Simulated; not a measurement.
## Molecular dynamics of CH₁₁NOSi₃

Input file:

```yaml
crystal:
  periodic: [false, false, false]
  atoms:
    - { symbol: "N", position_ang: [-1.9855, -0.221463, 1.187593] }
    - { symbol: C, position_ang: [-0.86689, -0.260785, 0.154897] }
    - { symbol: O, position_ang: [-1.523974, 0.003973, -1.160166] }
    - { symbol: Si, position_ang: [-0.09924, -2.017699, 0.248017] }
    - { symbol: Si, position_ang: [0.375493, 1.123949, 0.66268] }
    - { symbol: Si, position_ang: [1.995216, 1.414539, -0.878962] }
    - { symbol: H, position_ang: [-2.464839, 0.710577, 1.00767] }
    - { symbol: H, position_ang: [-2.71279, -0.894026, 0.799861] }
    - { symbol: H, position_ang: [-0.727905, -0.035009, -1.809751] }
    - { symbol: H, position_ang: [0.591259, -2.210237, 1.503533] }
    - { symbol: H, position_ang: [-1.133519, -3.017536, 0.101171] }
    - { symbol: H, position_ang: [0.851982, -2.167236, -0.832399] }
    - { symbol: H, position_ang: [-0.379442, 2.3486, 0.833316] }
    - { symbol: H, position_ang: [0.955928, 0.779788, 1.943875] }
    - { symbol: H, position_ang: [1.434488, 1.504621, -2.209741] }
    - { symbol: H, position_ang: [2.74253, 2.62775, -0.633665] }
    - { symbol: H, position_ang: [2.928304, 0.309794, -0.87763] }
basis:
  gaussian: { orbitals: STO-3G }
hamiltonian:
  xc: r2scan
md:
  timestep: 1.0
  n_steps: 153
  ensemble: nvt_langevin
  temperature: 100.0
  initial_velocities: maxwell_boltzmann
  seed: 127737
  friction: 0.02
```

Run as:

```bash
$ dft run input.yaml --threads 1 --pin off --max-ram 2048MiB --backend cpu --events-out ev --progress --plain --runs-dir out
```

It starts from a relaxed structure.

Output, in part (one step line in 6, the closing report, with atoms numbered from 0):

```
md step     0: t =     0.00 fs  T =    94.1 K  F+E_penalty+E_count = -28046.98869969 eV  E_kin = 0.206816 eV  (22 SCF iters)
md step     6: t =     6.00 fs  T =    63.3 K  F+E_penalty+E_count = -28046.89974510 eV  E_kin = 0.139132 eV  (27 SCF iters)
md step    12: t =    12.00 fs  T =    71.0 K  F+E_penalty+E_count = -28046.88696781 eV  E_kin = 0.155988 eV  (26 SCF iters)
md step    18: t =    18.00 fs  T =    83.7 K  F+E_penalty+E_count = -28046.87411299 eV  E_kin = 0.183915 eV  (27 SCF iters)
md step    24: t =    24.00 fs  T =    64.9 K  F+E_penalty+E_count = -28046.85608822 eV  E_kin = 0.142719 eV  (28 SCF iters)
md step    30: t =    30.00 fs  T =    75.3 K  F+E_penalty+E_count = -28046.84696194 eV  E_kin = 0.165454 eV  (28 SCF iters)
md step    36: t =    36.00 fs  T =    69.2 K  F+E_penalty+E_count = -28046.84959916 eV  E_kin = 0.152052 eV  (28 SCF iters)
md step    42: t =    42.00 fs  T =    74.4 K  F+E_penalty+E_count = -28046.85104567 eV  E_kin = 0.163468 eV  (27 SCF iters)
md step    48: t =    48.00 fs  T =    97.7 K  F+E_penalty+E_count = -28046.88654355 eV  E_kin = 0.214660 eV  (26 SCF iters)
md step    54: t =    54.00 fs  T =    82.5 K  F+E_penalty+E_count = -28046.82893925 eV  E_kin = 0.181246 eV  (26 SCF iters)
md step    60: t =    60.00 fs  T =    90.7 K  F+E_penalty+E_count = -28046.82432546 eV  E_kin = 0.199295 eV  (26 SCF iters)
md step    66: t =    66.00 fs  T =   108.5 K  F+E_penalty+E_count = -28046.84148787 eV  E_kin = 0.238446 eV  (28 SCF iters)
md step    72: t =    72.00 fs  T =    94.2 K  F+E_penalty+E_count = -28046.80556692 eV  E_kin = 0.207016 eV  (27 SCF iters)
md step    78: t =    78.00 fs  T =    89.2 K  F+E_penalty+E_count = -28046.80121086 eV  E_kin = 0.196020 eV  (27 SCF iters)
md step    84: t =    84.00 fs  T =    76.7 K  F+E_penalty+E_count = -28046.79990153 eV  E_kin = 0.168448 eV  (22 SCF iters)
md step    90: t =    90.00 fs  T =    85.7 K  F+E_penalty+E_count = -28046.77808043 eV  E_kin = 0.188320 eV  (27 SCF iters)
md step    96: t =    96.00 fs  T =    65.5 K  F+E_penalty+E_count = -28046.76567002 eV  E_kin = 0.143975 eV  (26 SCF iters)
md step   102: t =   102.00 fs  T =    75.4 K  F+E_penalty+E_count = -28046.77059618 eV  E_kin = 0.165722 eV  (26 SCF iters)
md step   108: t =   108.00 fs  T =    90.7 K  F+E_penalty+E_count = -28046.80292863 eV  E_kin = 0.199261 eV  (26 SCF iters)
md step   114: t =   114.00 fs  T =   105.3 K  F+E_penalty+E_count = -28046.83541090 eV  E_kin = 0.231293 eV  (27 SCF iters)
md step   120: t =   120.00 fs  T =    98.6 K  F+E_penalty+E_count = -28046.84609543 eV  E_kin = 0.216573 eV  (26 SCF iters)
md step   126: t =   126.00 fs  T =    73.8 K  F+E_penalty+E_count = -28046.79577996 eV  E_kin = 0.162250 eV  (26 SCF iters)
md step   132: t =   132.00 fs  T =    79.6 K  F+E_penalty+E_count = -28046.83309074 eV  E_kin = 0.174987 eV  (28 SCF iters)
md step   138: t =   138.00 fs  T =    65.7 K  F+E_penalty+E_count = -28046.80377783 eV  E_kin = 0.144379 eV  (27 SCF iters)
md step   144: t =   144.00 fs  T =    85.8 K  F+E_penalty+E_count = -28046.85690931 eV  E_kin = 0.188466 eV  (27 SCF iters)
md step   150: t =   150.00 fs  T =    74.5 K  F+E_penalty+E_count = -28046.78960151 eV  E_kin = 0.163689 eV  (28 SCF iters)
md step   153: t =   153.00 fs  T =    71.8 K  F+E_penalty+E_count = -28046.79281042 eV  E_kin = 0.157682 eV  (22 SCF iters)
Total energy: -28046.79281918 eV, -1030.7006253058 hartree
Atom 0 at    -1.875309    -0.044013     1.427534 Å, force     0.928644    -0.365922    -0.602682 eV/Å
Atom 1 at    -0.786077    -0.104038     0.296554 Å, force    -1.397979     0.277835     0.635935 eV/Å
Atom 2 at    -1.542110     0.098035    -0.985576 Å, force     0.216997    -0.039892     0.422467 eV/Å
Atom 3 at    -0.019599    -1.822771     0.457207 Å, force     0.877321    -1.033860    -0.453646 eV/Å
Atom 4 at     0.424944     1.323274     0.708307 Å, force     0.549448    -0.324880     0.952643 eV/Å
Atom 5 at     2.054058     1.554026    -0.819203 Å, force     0.235754     0.494312    -0.377717 eV/Å
Atom 6 at    -2.155020     0.968000     1.405410 Å, force    -0.499213     0.524327     0.017064 eV/Å
Atom 7 at    -2.732361    -0.508626     0.992283 Å, force     0.227107     0.045896    -0.122660 eV/Å
Atom 8 at    -0.812734    -0.078001    -1.686385 Å, force     0.072335    -0.006494    -0.084523 eV/Å
Atom 9 at     0.474007    -2.186498     1.771340 Å, force    -0.152595     0.347303     0.029155 eV/Å
Atom 10 at    -0.952755    -2.855157     0.051392 Å, force    -0.021936     0.149491    -0.045063 eV/Å
Atom 11 at     1.145282    -1.883411    -0.433379 Å, force    -0.435861     0.007823     0.183487 eV/Å
Atom 12 at    -0.358063     2.532602     0.771142 Å, force    -0.100733     0.145929     0.146888 eV/Å
Atom 13 at     1.004373     1.024108     2.056799 Å, force    -0.432138     0.353109    -1.018886 eV/Å
Atom 14 at     1.601874     1.333247    -2.181661 Å, force    -0.072092     0.000327     0.179483 eV/Å
Atom 15 at     2.704066     2.853695    -0.789665 Å, force    -0.321076    -0.035902     0.052913 eV/Å
Atom 16 at     3.118763     0.640093    -0.573909 Å, force     0.326017    -0.539403     0.085141 eV/Å
Dipole moment:     0.087589     0.116785    -0.209916 e Å
```

The run went to its last step. The mean temperature of the second half is 17 % below the set value. A run of 0.15 ps of so small a system gives no equilibrium averages. Limits of this set-up: minimal basis.

The same pairs are bonded in the first frame and the last. Pairs count as bonded within 1.25 times the sum of covalent radii (0.12 Å more for H–H).

Last frame:

```xyz
17
Properties=species:S:1:pos:R:3
N -1.875 -0.044 1.427
C -0.786 -0.104 0.297
O -1.542 0.098 -0.986
Si -0.020 -1.823 0.457
Si 0.425 1.323 0.708
Si 2.054 1.554 -0.819
H -2.155 0.968 1.405
H -2.732 -0.509 0.992
H -0.813 -0.078 -1.686
H 0.474 -2.187 1.771
H -0.953 -2.855 0.051
H 1.145 -1.883 -0.433
H -0.358 2.533 0.771
H 1.004 1.024 2.057
H 1.602 1.333 -2.182
H 2.704 2.854 -0.790
H 3.119 0.640 -0.574
```

Time of the run: 20 min on 1 CPU thread of a shared host.
